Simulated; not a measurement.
Li+, 2 electrons, occupied as [He] (the NIST ground configuration). Calculated with a radial shooting solver on a logarithmic mesh with Libxc functionals: non-relativistic Kohn-Sham, LDA (Slater exchange, Perdew-Wang correlation), spin-unpolarised, spherical densities, point nucleus.

Radial electron density D(r) = 4 pi r^2 rho(r):

```
   r/bohr * D(r) (the largest magnitude, 2.75, reaches the edge; | marks zero)
  0.02846 | *
  0.03158 |  *
  0.03505 |  *
   0.0392 |   *
  0.04349 |    *
  0.04826 |     *
  0.05355 |      *
  0.05942 |       *
  0.06646 |         *
  0.07375 |           *
  0.08183 |             *
   0.0908 |               *
   0.1016 |                  *
   0.1127 |                     *
    0.125 |                        *
   0.1387 |                            *
    0.154 |                               *
   0.1722 |                                   *
   0.1911 |                                       *
    0.212 |                                           *
   0.2352 |                                              *
    0.261 |                                                 *
    0.292 |                                                    *
    0.324 |                                                     *
   0.3595 |                                                      *
   0.3989 |                                                      *
   0.4426 |                                                    *
    0.495 |                                                 *
   0.5493 |                                             *
   0.6095 |                                         *
   0.6763 |                                   *
   0.7504 |                              *
   0.8394 |                       *
   0.9314 |                  *
    1.033 |             *
    1.147 |         *
    1.272 |      *
    1.423 |   *
    1.579 | *
    1.752 |*
    1.944 |*
    2.157 *
    2.413 *
    2.677 *
    2.971 *
    3.297 *
```

D(r) has 1 maximum, at r = 0.365 bohr.

Time and hardware: the calculation behind this took 0.02 s on one thread (processor not recorded).
